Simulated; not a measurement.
Values are calculated unless marked as measured or tabulated.
Trend from Ac3+ to Lr3+: ionisation energy by Delta-SCF between NIST ground configurations, and size. Code: a radial shooting solver on a logarithmic mesh with Libxc functionals. Model: scalar-relativistic Kohn-Sham, PBE, spin-polarised, spherical densities, point nucleus; open shells are filled with parallel spins first (spin-orbit coupling, left out, can overturn this in heavy ions).

species	configuration	IE (eV)	NIST (eV)	kind	-e(HOMO) (eV)	outermost	<r> outermost (bohr)	r at 0.001 e/bohr^3 (bohr)
Ac3+	[Rn]	46.594	45	semi-emp.	41.243 (6p)	6p	1.92	3.69
Th3+	[Rn] 5f1	29.423	28.65	exp.	22.949 (5f)	6p	1.87	3.67
Pa3+	[Rn] 5f2	31.444	30.9	semi-emp.	24.762 (5f)	6p	1.83	3.64
U3+	[Rn] 5f3	33.324	37	exp.	26.438 (5f)	6p	1.79	3.60
Np3+	[Rn] 5f4	35.093	33.8	semi-emp.	28.008 (5f)	6p	1.76	3.56
Pu3+	[Rn] 5f5	36.770	35.0	semi-emp.	29.493 (5f)	6p	1.73	3.51
Am3+	[Rn] 5f6	38.370	36.8	semi-emp.	30.906 (5f)	6p	1.70	3.47
Cm3+	[Rn] 5f7	39.903	37.7	semi-emp.	32.257 (5f)	6p	1.67	3.44
Bk3+	[Rn] 5f8	37.182	36.0	semi-emp.	29.649 (5f)	6p	1.64	3.40
Cf3+	[Rn] 5f9	38.837	37.7	semi-emp.	31.119 (5f)	6p	1.61	3.37
Es3+	[Rn] 5f10	40.415	38.8	semi-emp.	32.518 (5f)	6p	1.58	3.34
Fm3+	[Rn] 5f11	41.926	39.3	semi-emp.	33.855 (5f)	6p	1.56	3.30
Md3+	[Rn] 5f12	43.376	40.0	semi-emp.	35.136 (5f)	6p	1.53	3.27
No3+	[Rn] 5f13	44.770	41.5	semi-emp.	36.367 (5f)	6p	1.51	3.24
Lr3+	[Rn] 5f14	46.115	43.6	semi-emp.	37.552 (5f)	6p	1.48	3.21

Reference values: NIST Atomic Spectra Database (exp. = measured, semi-emp. = semi-empirical, theory = theoretical value adopted there). Open shells are spherical and high-spin; term and fine-structure splittings are not resolved. Spin-orbit splitting is averaged out at the scalar-relativistic level.

Timing: 30 timed runs behind this took 0.39 to 0.59 s of wall time each (median 0.43 s), on one thread (processor not recorded).
